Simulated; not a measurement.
Reactions of C2H6BN, SMILES `BCC=N`.

Gas-phase electronic energies from the program, PBE0-D4/def2-TZVP geometries. CCSD(T)/CBS is the MP2 limit (def2-TZVPP, def2-QZVPP) plus CCSD(T) − MP2 in def2-TZVPP, frozen cores. This one scheme is used for every species. DFT in def2-TZVPP. For Ge outer-core shells are correlated without core-valence functions, which leaves a few kJ/mol of doubt a bond. Scalar relativity is left out up to krypton. Each species was taken in one conformer, which may not be the lowest.

| reaction | PBE-D4 (kJ/mol) |
| --- | --- |
| `BCC=N` + `C[C](=N)[GeH2][OH]` → `[BH2][GeH2][C](C)=N` + `N=CCO` | 105 |
| `BCC=N` + `CC(O)F` → `CC(F)OC=N` + `BC` | -14 |
| `BCC=N` + `O[SiH2][GeH3]` → `BO[SiH2][GeH3]` + `CC=N` | -133 |
| `BCC=N` + H₂S → `N=CCS` + BH₃ | 68 |
| `BCC=N` + `NC(=O)S` → `BNC(=O)S` + `CC=N` | -121 |
| `BCC=N` + `O[SiH2]S` → `BO[SiH2]S` + `CC=N` | -124 |
| `BCC=N` + `N[SiH](F)P` → `B[SiH](N)P` + `N=CCF` | 219 |
| `BCC=N` + H₂ → `CC=N` + BH₃ | 0 |
| `BCC=N` → `B1CCN1` | -140 |
| `BCC=N` + `C=CC=C` → `C=CC=CC=N` + `BC` | -36 |

(1) Give the CCSD(T)/CBS values in the same order. (Best estimate.)

Largest T1 diagnostic: 0.016, for `BNC(=O)S`.

## Answers

(1) The calculation gave: 118, -8, -138, 62, -124, -130, 264, -10, -134, -28 kJ/mol.

Wall times of runs on species here: PBE0-D4/def2-TZVP vibrational analysis (19 runs), 0.15 s to 3.9 min each. They ran on 2 threads of various AMD EPYC, Arm Neoverse and Intel Xeon processors (where recorded). Some shared hosts; development build.
